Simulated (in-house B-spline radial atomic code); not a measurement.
## How G0W0 and RPA depend on the start: At⁵⁺

Configuration [Xe] 4f14 5d10 6s2. Computed with an all-electron radial atomic-structure program (B-spline basis): all electrons, scalar-relativistic (spin-free one-electron X2C), finite nucleus, each spin shell either full or empty, empty states to l = 9 with an (l + 1/2)⁻⁴ tail; G0W0 by contour deformation at full frequency.

Without the two-electron picture change, the correlation of inner shells comes somewhat too large for so heavy an element.

| start | mean-field 6s (eV) | G0W0 (eV) | QP weight | RPA correlation (Eh) |
| --- | --- | --- | --- | --- |
| Hartree-Fock | -72.19 | -74.51 | 0.977 | -6.9183 |
| LDA VWN5 | -69.34 | -74.96 | 0.965 | -7.3524 |
| PBE | -68.78 | -74.89 | 0.965 | -7.3458 |
| PBE0 | -69.92 | ? | ? | ? |
| r2SCAN | -68.86 | -74.83 | 0.967 | -7.2698 |
| HSE06 | -69.52 | -74.80 | 0.968 | -7.2377 |
| B3LYP (VWN-RPA) | -69.93 | -74.86 | 0.968 | -7.2544 |
| SCAN | -69.08 | -74.85 | 0.967 | -7.2747 |
| TPSS | -68.52 | -74.88 | 0.965 | -7.328 |
| BHandHLYP | -71.08 | -74.72 | 0.972 | -7.1217 |
| CAM-B3LYP | -71.63 | ? | ? | ? |
| LC-wPBE | -72.87 | -74.71 | 0.974 | -7.2312 |
| wB97X | -72.37 | -74.67 | 0.974 | -7.1999 |
| PBEsol | -68.88 | -74.91 | 0.965 | -7.3486 |
| BLYP | -68.84 | -74.96 | 0.965 | -7.3471 |
| r2SCAN0 | -70.06 | -74.74 | 0.970 | -7.1783 |
| LDA exchange-only | -67.80 | -75.04 | 0.965 | -7.3517 |

Q: What G0W0 level, weight and RPA correlation energy follow from the CAM-B3LYP start?

A: G0W0 level -74.81 eV, weight 0.972, RPA correlation -7.2152 hartree.

Q: What G0W0 level, weight and RPA correlation energy follow from the PBE0 start?

A: G0W0 level -74.77 eV, weight 0.969, RPA correlation -7.2303 hartree.

Q: How much of the dependence on the start does G0W0 remove?

A: The mean-field levels span 5.07 eV and the G0W0 levels 0.53 eV. Against 72 ± 2 eV (NIST, tabulated theory) the G0W0 removal energies are off by +2.51 to +3.04 eV, with spin-orbit coupling, Breit and QED terms left out.

Timing: 9 timed runs behind this took 6.4 to 9.3 s of wall time each (median 8.2 s), on one thread (processor not recorded).
